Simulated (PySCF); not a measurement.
C3H6GeO, SMILES C#C[CH2][GeH2][OH]. Heavy atoms are numbered as in [CH:1]#[C:2][CH2:3][GeH2:4][OH:5]. Hydrogens are named by the atom that carries them.

Geometry optimised at B3LYP-D3(BJ)/def2-SVP. This is a generated structure with no PubChem entry under its InChIKey; it may be hypothetical. Other conformers were not sampled.

These are CAM-B3LYP/def2-TZVP run with PySCF values and carry that method's errors.

Atomic charges (e), one atom of each kind:

```
atom        Löwdin  meta-Löwdin    IAO  Mulliken
----------  ------  -----------  -----  --------
C1 (CH)      -0.12        -0.24  -0.27     -0.18
C2           -0.15        -0.03  -0.02     -0.08
C3 (CH2)     -0.39        -0.41  -0.52     -0.40
Ge4 (GeH2)    0.43         0.79   0.92      0.43
O5 (OH)      -0.26        -0.75  -0.78     -0.58
H on C1       0.13         0.17   0.20      0.20
H on C3       0.16         0.15   0.18      0.17
H on Ge4     -0.06        -0.08  -0.12     -0.02
H on O5       0.16         0.34   0.36      0.31
```
